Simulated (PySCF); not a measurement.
**CHF3SZn**

CHF3SZn is a small molecule, neutral, singlet. The structure, one conformer, was relaxed in the gas phase by PBE0-D3(BJ)/def2-SVP. No frequency run checks that it is a minimum.

SMILES: F[C](F)(F)[Zn][SH]

```xyz
7

S    -1.699   -2.228    0.803
Zn   -0.369   -0.579    0.315
C     0.867    0.939   -0.107
F     1.571    0.733   -1.234
F     1.768    1.145    0.871
F     0.215    2.103   -0.276
H    -2.322   -2.147   -0.395
```
Atoms count from 1 in this order.

Shieldings: GIAO PBE0/pcSseg-2. Shifts are against computed references at the same level: C TMS (σ 184.1 ppm), H TMS (σ 31.24 ppm). Core levels by delta-SCF with SCAN, pcX-2 on the ionised atom and pcseg-1 elsewhere, spin-free X2C (2p3/2 is the spin-free 2p value less a third of a first-order spin-orbit splitting); from the vacuum level, for chosen atoms.

(1) Give the NMR and core-level values of the distinct atoms.

(2) By CAM-B3LYP/def2-SVPD (TDDFT singlets, Tamm-Dancoff triplets, ionisation by delta-SCF), where does absorption start, and what does vertical ionisation take?

Results:

(1) 
```json
{"atoms": "S1", "bonded to": "1 Zn + 1 H", "σ (ppm)": "774.3", "δ (ppm)": "-", "core level (eV)": "2p3/2 169.40"}
{"atoms": "Zn2", "bonded to": "1 C + 1 S", "σ (ppm)": "1653.0", "δ (ppm)": "-", "core level (eV)": "-"}
{"atoms": "C3", "bonded to": "3 F + 1 Zn", "σ (ppm)": "43.2", "δ (ppm)": "140.9", "core level (eV)": "1s 297.17"}
{"atoms": "F4 F6", "bonded to": "1 C", "σ (ppm)": "227.3", "δ (ppm)": "-", "core level (eV)": "1s 693.61"}
{"atoms": "F5", "bonded to": "1 C", "σ (ppm)": "227.6", "δ (ppm)": "-", "core level (eV)": "1s 693.62"}
{"atoms": "H7", "bonded to": "1 S", "σ (ppm)": "31.44", "δ (ppm)": "-0.19", "core level (eV)": "-"}
```

Values are those of this one static structure; atoms that internal rotation interchanges would show their mean in an NMR spectrum.

(2) The lowest singlet lies at 5.33 eV (f 0.034), the lowest triplet at 4.96 eV; vertical ionisation takes 10.20 eV.

Time and hardware: 3 timed runs behind this (inputs of 7 atoms) needed 20 to 87 s of wall time each, on one thread of Arm Neoverse V1. For example: PBE0/pcSseg-2 NMR shielding, 45 s; TDDFT CAM-B3LYP/def2-SVPD, 87 s. This isn't a like-for-like benchmark. The hosts were shared, so the times are rough.
